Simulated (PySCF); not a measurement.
Cartesian coordinates (Å):
```xyz
10

C     -2.1582    -0.3702     0.1525
C     -1.0065     0.0243    -0.3041
C      0.1637     0.4039    -0.7275
Si     1.7036     0.0881     0.2684
H     -2.7646     0.2785     0.7752
H     -2.5451    -1.3557    -0.0828
H      0.2313     0.9164    -1.6861
H      2.6614    -0.7416    -0.5110
H      1.3350    -0.6162     1.5207
H      2.3795     1.3726     0.5949
```
Charge 0, spin multiplicity 1.

Task: Estimate the LUMO, dipole moment, HOMO, HOMO–LUMO gap and total energy that PBE0-D3(BJ)/def2-TZVP (PySCF) returns for this input.

Result: 
LUMO: -0.20 eV
dipole moment: 0.56 D
HOMO: -7.55 eV
HOMO–LUMO gap: 7.35 eV
total energy: -11078.81 eV
